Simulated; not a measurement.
Program: an electronic-structure code.

input.yaml

```yaml
crystal:
  periodic: [false, false, false]
  atoms:
    - { symbol: Ge, position_ang: [-0.26954, 0.007577, 0.118722] }
    - { symbol: O, position_ang: [-0.200363, -0.051725, 1.885531] }
    - { symbol: H, position_ang: [-0.752142, 0.68383, 2.222276] }
    - { symbol: F, position_ang: [1.210201, 0.402398, -0.701019] }
    - { symbol: O, position_ang: [-1.442456, 1.285836, -0.245007] }
    - { symbol: H, position_ang: [-1.351359, 1.59996, -1.165101] }
    - { symbol: F, position_ang: [-0.83952, -1.499751, -0.548736] }
    - { symbol: S, position_ang: [1.762322, -2.506579, 1.130301] }
    - { symbol: H, position_ang: [0.657598, -3.088172, 0.58887] }
    - { symbol: H, position_ang: [1.052359, -2.074175, 2.208664] }
basis:
  gaussian: { orbitals: def2-SVP }
hamiltonian:
  xc: pbe
  dispersion: d4
neb:
  order_check: false
  images: 0
  f_tol: 0.05
  max_iterations: 8
  climbing: false
  final_atoms:
    - { symbol: Ge, position_ang: [0.42441344, -0.90151415, -0.20754411] }
    - { symbol: O, position_ang: [-1.3597479, 0.90502537, 2.01365031] }
    - { symbol: H, position_ang: [-1.6036418, -0.00972575, 1.74414049] }
    - { symbol: F, position_ang: [-0.2674256, -0.92459387, -1.81213593] }
    - { symbol: O, position_ang: [0.76716581, 0.70098026, 0.39828503] }
    - { symbol: H, position_ang: [-0.01026039, 0.97789661, 0.98220957] }
    - { symbol: F, position_ang: [-0.93089403, -1.52479832, 0.76398832] }
    - { symbol: S, position_ang: [2.17498401, -2.23222504, -0.16129069] }
    - { symbol: H, position_ang: [1.64371382, -3.01483009, -1.1445213] }
    - { symbol: H, position_ang: [-1.01120735, 0.78298399, 2.91771931] }
  initial_path:
    images:
      - { positions_ang: [[-0.26954, 0.007577, 0.118722], [-0.200363, -0.051725, 1.885531], [-0.752142, 0.68383, 2.222276], [1.210201, 0.402398, -0.701019], [-1.442456, 1.285836, -0.245007], [-1.351359, 1.59996, -1.165101], [-0.83952, -1.499751, -0.548736], [1.762322, -2.506579, 1.130301], [0.657598, -3.088172, 0.58887], [1.052359, -2.074175, 2.208664]] }
      - { positions_ang: [[-0.1391965, 0.00122446, 0.05683539], [-0.08005225, -0.01885815, 1.99991222], [-0.80769446, 0.21321371, 2.34858066], [1.38606023, 0.19007803, -0.65094406], [-1.143861, 1.36296787, -0.41665405], [-1.58050099, 1.40733113, -0.97574407], [-0.83127438, -1.43735351, -0.54106218], [1.54381921, -2.2677215, 0.95847761], [0.59344598, -3.13266772, 0.64355142], [0.88635416, -1.55901532, 2.07154806]] }
      - { positions_ang: [[-0.00885301, -0.00512809, -0.00505122], [0.0402585, 0.0140087, 2.11429345], [-0.86324692, -0.25740257, 2.47488532], [1.56191946, -0.02224193, -0.60086913], [-0.84526599, 1.44009973, -0.5883011], [-1.80964299, 1.21470226, -0.78638714], [-0.82302875, -1.37495602, -0.53338836], [1.32531643, -2.02886399, 0.78665423], [0.52929396, -3.17716344, 0.69823285], [0.72034932, -1.04385564, 1.93443211]] }
      - { positions_ang: [[0.20778021, -0.45332112, -0.10629767], [-0.6597447, 0.45951704, 2.06397188], [-1.23344436, -0.13356416, 2.1095129], [0.64724693, -0.4734179, -1.20650253], [-0.03905009, 1.07053999, -0.09500804], [-0.90995169, 1.09629943, 0.09791121], [-0.87696139, -1.44987717, 0.11529998], [1.75015022, -2.13054452, 0.31268177], [1.08650389, -3.09599677, -0.22314423], [-0.14542902, -0.13043583, 2.42607571]] }
      - { positions_ang: [[0.42441344, -0.90151415, -0.20754411], [-1.3597479, 0.90502537, 2.01365031], [-1.6036418, -0.00972575, 1.74414049], [-0.2674256, -0.92459387, -1.81213593], [0.76716581, 0.70098026, 0.39828503], [-0.01026039, 0.97789661, 0.98220957], [-0.93089403, -1.52479832, 0.76398832], [2.17498401, -2.23222504, -0.16129069], [1.64371382, -3.01483009, -1.1445213], [-1.01120735, 0.78298399, 2.91771931]] }
```

Run as:

```bash
$ dft run input.yaml --threads 4 --pin off --max-ram 5120MiB --backend cpu --events-out ev --progress --plain --runs-dir out
```

Problem. Does this input run?

Solution. The program refused the input.

```
Error: 2 input errors — fix all and re-run
  1. invalid value for `neb.images`: must be ≥ 1; got 0
  2. invalid value for `neb.initial_path`: its number of entries is 5 where neb.images is 0 — a listed band holds both endpoints and every movable image in path order, neb.images + 2 = 2 entries, and is never re-spaced: set neb.images to 3, or list 2 entries
```

The PBE-D4/def2-SVP path search behind this (10 atoms in its input) lasted 0.02 s of wall time on 4 threads of Arm Neoverse V2. The host was shared, so the time is rough. The program was a development build.
